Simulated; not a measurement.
Species: Eu+. Configuration: [Xe] 4f7 6s1 (the NIST ground configuration).

All-electron calculation, Dirac Kohn-Sham, B86b exchange with PBE correlation, spin-unpolarised, spherical densities, point nucleus; open shells are shared between the two j in proportion to 2j + 1. Program: a radial shooting solver on a logarithmic mesh with Libxc functionals.

Energy parts (eV):
part                      energy
total                 -295322.81
kinetic                321163.74
electron-nucleus      -724350.69
Hartree                114504.89
exchange-correlation    -6640.76

Orbitals (lengths in bohr, moments of r in powers of bohr):
orbital	occ.	eigenvalue (eV)	<r^4>	<r^2>	<r>
1s1/2	2	-48332.90	1.225e-06	0.0006790	0.02231
2s1/2	2	-7937.979	0.0001953	0.01062	0.09458
2p1/2	2	-7530.440	0.0001212	0.007724	0.07906
2p3/2	4	-6882.256	0.0001577	0.008962	0.08580
3s1/2	2	-1751.601	0.007640	0.07104	0.2491
3p1/2	2	-1575.735	0.006973	0.06631	0.2388
3p3/2	4	-1443.598	0.008495	0.07344	0.2517
3d3/2	4	-1139.558	0.006201	0.05885	0.2235
3d5/2	6	-1110.811	0.006592	0.06085	0.2276
4s1/2	2	-352.7173	0.1905	0.3617	0.5660
4p1/2	2	-284.7999	0.2184	0.3818	0.5791
4p3/2	4	-255.6592	0.2659	0.4212	0.6084
4d3/2	4	-143.9376	0.3893	0.4879	0.6482
4d5/2	6	-138.7104	0.4152	0.5037	0.6587
5s1/2	2	-50.8523	6.884	2.148	1.381
5p1/2	2	-32.6862	11.97	2.766	1.560
5p3/2	4	-28.8865	15.38	3.126	1.657
4f5/2	3	-9.2580	5.533	1.261	0.9574
4f7/2	4	-8.6404	6.274	1.322	0.9766
6s1/2	1	-8.5521	417.3	16.69	3.853
5d3/2	0	-7.2944	165.3	9.246	2.775
5d5/2	0	-7.0558	182.7	9.732	2.847
6p1/2	0	-5.5868	995.4	25.65	4.773
6p3/2	0	-5.2496	1194	28.19	5.006

The highest occupied level is 6s1/2 at -8.552 eV. The density falls to 0.001 e/bohr^3 at r = 4.51 bohr.

Cost: the calculation behind this took 0.45 s of wall time on one thread (processor not recorded).
